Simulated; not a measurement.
The numbers below are computed, except where a source is named.
Pu12+, 82 electrons, occupied as [Hg] 6p2.

Level of theory: Dirac Kohn-Sham, PBE, spin-unpolarised, spherical densities, finite nucleus; open shells fill j = l - 1/2 first; Fermi nuclear charge, rms radius 5.8948 fm (a radial shooting solver on a logarithmic mesh with Libxc functionals).

Energy parts (hartree):
part                       energy
total                 -29634.0736
kinetic                36674.6092
electron-nucleus      -76227.1045
Hartree                10408.8901
exchange-correlation    -490.4685

Orbitals (lengths in bohr, moments of r in powers of bohr; <r^-3> diverges for s and p1/2; r(90%) holds 90 % of the orbital's charge):
orbital,occ.,eigenvalue (hartree),<r>,<r^4>,r(90%),<r^-3>
1s1/2,2,-4485.996,0.01323,1.750e-07,0.0246,-
2s1/2,2,-850.7522,0.05470,0.00002348,0.0867,-
2p1/2,2,-822.1982,0.04413,0.00001331,0.0749,-
2p3/2,4,-665.6272,0.05464,0.00002606,0.0889,38220
3s1/2,2,-221.8019,0.1425,0.0008335,0.211,-
3p1/2,2,-208.5807,0.1336,0.0007026,0.202,-
3p3/2,4,-172.2988,0.1525,0.001146,0.228,9570
3d3/2,4,-151.1506,0.1313,0.0007210,0.204,1707
3d5/2,6,-143.8767,0.1369,0.0008282,0.211,1297
4s1/2,2,-62.65129,0.3090,0.01669,0.443,-
4p1/2,2,-56.61020,0.3068,0.01686,0.445,-
4p3/2,4,-47.03141,0.3437,0.02620,0.496,2560
4d3/2,4,-37.36219,0.3394,0.02709,0.502,430.6
4d5/2,6,-35.61011,0.3503,0.03054,0.518,318.2
4f5/2,6,-22.90100,0.3370,0.03105,0.521,79.79
4f7/2,8,-22.43448,0.3423,0.03288,0.528,74.47
5s1/2,2,-19.55198,0.6353,0.2828,0.895,-
5p1/2,2,-17.13942,0.6571,0.3307,0.932,-
5p3/2,4,-14.74569,0.7307,0.5023,1.03,642.4
5d3/2,4,-11.13572,0.7976,0.7489,1.15,93.77
5d5/2,6,-10.75908,0.8205,0.8363,1.18,68.96
6s1/2,2,-8.03692,1.245,3.985,1.73,-
6p1/2,2,-7.15537,1.320,5.077,1.84,-
6p3/2,0,-6.50140,1.442,7.165,2.00,179.7

The highest occupied level is 6p1/2 at -194.71 eV. Summed over all electrons, <r^2> = 23.66 bohr^2, which gives a Langevin (diamagnetic) susceptibility term of -18.7 x 10^-6 cm^3/mol. The electron density at the nucleus is 7.246e+06 e/bohr^3.

Run time: the run behind this took 0.18 s on one thread (processor not recorded).
